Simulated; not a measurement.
Problem. These are the eigenvalues of the occupied orbitals of an atom or ion with whole-number occupations (hartree). Method: scalar-relativistic Kohn-Sham, PBE, spin-unpolarised, spherical densities, point nucleus; computed with a radial shooting solver on a logarithmic mesh with Libxc functionals.

| orbital | eigenvalue |
|---|---|
| 1s | -3671.227 |
| 2s | -705.8334 |
| 2p | -605.1944 |
| 3s | -207.0928 |
| 3p | -178.5980 |
| 3d | -151.5457 |
| 4s | -80.50137 |
| 4p | -70.69157 |
| 4d | -60.22319 |
| 4f | -49.37600 |

Which element is it, and in what charge state? The configuration may be excited.

Solution. Z = 86, radon, charge +34: Rn34+ in [Kr] 4d10 4f6. The list shows which subshells hold electrons but not how many an open one holds; the 1s level, -3671.2 hartree, gives Z - s = 85.7 by -(Z - s)^2/2, which with screening and relativity narrows Z to a few neighbours, and the depths of the outer levels then fix element, charge and occupations together.

Run time: the calculation behind this took 0.16 s of wall time on one thread (processor not recorded).
